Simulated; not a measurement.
Results of a calculation; reference values are marked as such.
All-electron atom: Rf I in [Rn] 5f14 6d1 7s2 7f1 (not the ground configuration). Code: a radial shooting solver on a logarithmic mesh with Libxc functionals. Model: Dirac Kohn-Sham, PBE, spin-unpolarised, spherical densities, point nucleus; open shells fill j = l - 1/2 first.

X-ray form factor f0, the Fourier transform of the density (f0(0) = 104):

sin(theta)/lambda (1/angstrom),f0 (electrons)
0.05,101.724
0.1,98.424
0.15,94.028
0.2,89.252
0.25,84.425
0.3,79.695
0.4,70.904
0.5,63.373
0.6,57.148
0.8,47.748
1,41.014
1.25,34.726
1.5,29.719
2,21.920

Time and hardware: the calculation behind this took 0.36 s (wall time) on one thread (processor not recorded).
